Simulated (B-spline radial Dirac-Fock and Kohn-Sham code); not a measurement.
## Two-hole binding energies of Db⁶⁰⁺

System: Db⁶⁰⁺, [Kr] 4d9 (predicted ground configuration).

The computed values come from a radial finite-basis atomic code: Dirac-Fock (average of configuration) total-energy differences with a finite nucleus, the Breit interaction including its frequency dependence, and self-energy and vacuum-polarisation corrections. U is the two-hole binding energy less the two single-hole energies, the effective repulsion of the holes after relaxation. Each two-hole energy is an average over J within one jj subconfiguration.

| holes | E(a) (eV) | E(b) (eV) | E(ab) (eV) | U (eV) |
| --- | --- | --- | --- | --- |
| 1s⁻² | 164103.1 | 164103.1 | 330943.7 | 2737.6 |
| 1s⁻¹ 2p1/2⁻¹ | 164103.1 | 34237.4 | 199267.6 | 927.1 |
| 1s⁻¹ 3p1/2⁻¹ | 164103.1 | 11290.2 | 175722.6 | 329.4 |
| 1s⁻¹ 3p3/2⁻¹ | 164103.1 | 9456.7 | 173809.5 | 249.7 |
| 1s⁻¹ 3d3/2⁻¹ | 164103.1 | 8773.0 | 173122.0 | 246.0 |
| 2s⁻² | 35254.5 | 35254.5 | 70998.9 | 489.9 |
| 2s⁻¹ 2p1/2⁻¹ | 35254.5 | 34237.4 | ? | ? |
| 2p1/2⁻² | 34237.4 | 34237.4 | 69121.4 | 646.5 |
| 2s⁻¹ 2p3/2⁻¹ | 35254.5 | 26759.5 | 62425.7 | 411.7 |
| 2p1/2⁻¹ 2p3/2⁻¹ | 34237.4 | 26759.5 | 61486.2 | 489.3 |
| 2p1/2⁻¹ 3s⁻¹ | 34237.4 | 11749.4 | 46228.9 | 242.0 |
| 2p1/2⁻¹ 3p3/2⁻¹ | 34237.4 | 9456.7 | 43920.8 | 226.7 |
| 2p1/2⁻¹ 3d3/2⁻¹ | 34237.4 | 8773.0 | 43250.6 | 240.2 |
| 2p3/2⁻¹ 3p1/2⁻¹ | 26759.5 | 11290.2 | 38297.7 | 248.1 |

Question: Give the missing two-hole energy and U.

Answer: E(ab) = 69974.8 eV and U = 482.9 eV.
